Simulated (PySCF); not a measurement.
Isomers of C7H5F3, mass 146.034 u with the commonest isotopes. Method: PBE0/def2-SVPD in PySCF (dipole) on a GFN2-xTB geometry, gas phase. One conformer each, none proved a minimum here; rigid rotors.

Question: Order these by radius of gyration √(Σ m r²/M), largest first.
A. `[F:1][c:2]1[cH:3][cH:4][cH:5][cH:6][c:7]1[CH:8]([F:9])[F:10]` with C6–C7–C8–F9 -62°
B. `[F:1][C:2]1=[CH:3][C@@:4]2([CH:5]([F:6])[F:7])[CH:8]=[CH:9][C@@H:10]12` with C3–C4–C5–F6 67°
C. `[F:1][C:2]([F:3])=[C:4]([F:5])[C:6]1=[CH:7][CH:8]=[CH:9][CH2:10]1` with C2–C4–C6–C7 180°

Answer: C (2.265 Å), A (2.137 Å), B (2.095 Å).

Question: Order these by dipole moment, smallest first.
A. `[F:1][C:2]([F:3])=[C:4]([F:5])[C:6]1=[CH:7][CH:8]=[CH:9][CH2:10]1` with C2–C4–C6–C7 180°
B. `[F:1][C:2]1=[CH:3][C@@:4]2([CH:5]([F:6])[F:7])[CH:8]=[CH:9][C@@H:10]12` with C3–C4–C5–F6 67°
C. `[F:1][c:2]1[cH:3][cH:4][cH:5][cH:6][c:7]1[CH:8]([F:9])[F:10]` with C6–C7–C8–F9 -62°

Answer: A (2.17 D), B (2.50 D), C (2.76 D).

Question: Order these by rotational constant A, smallest first.
A. `[F:1][c:2]1[cH:3][cH:4][cH:5][cH:6][c:7]1[CH:8]([F:9])[F:10]` with C6–C7–C8–F9 -62°
B. `[F:1][C:2]1=[CH:3][C@@:4]2([CH:5]([F:6])[F:7])[CH:8]=[CH:9][C@@H:10]12` with C3–C4–C5–F6 67°
C. `[F:1][C:2]([F:3])=[C:4]([F:5])[C:6]1=[CH:7][CH:8]=[CH:9][CH2:10]1` with C2–C4–C6–C7 180°

Answer: A (2122 MHz), B (2269 MHz), C (2784 MHz).

| SMILES | point group | Ia (u·Å²) | Ib (u·Å²) | Ic (u·Å²) | κ | μa (D) | μb (D) | μc (D) |
| --- | --- | --- | --- | --- | --- | --- | --- | --- |
| Fc1ccccc1C(F)F | near Cs | 238.17 | 473.12 | 622.53 | -0.61 | 2.72 | 0.45 | 0.08 |
| FC1=C[C@@]2(C(F)F)C=C[C@@H]12 | C1 | 222.68 | 480.12 | 579.50 | -0.74 | 0.48 | 2.38 | 0.58 |
| FC(F)=C(F)C1=CC=CC1 | Cs | 181.55 | 569.28 | 747.74 | -0.80 | 1.92 | 1.01 | 0.00 |

Time and hardware: 3 timed runs behind this (TDDFT PBE0/def2-SVPD; inputs of 15 atoms) needed 38 to 61 s of wall time each, on one thread of various AMD EPYC and Arm Neoverse processors. The hosts were shared, so the times are rough.
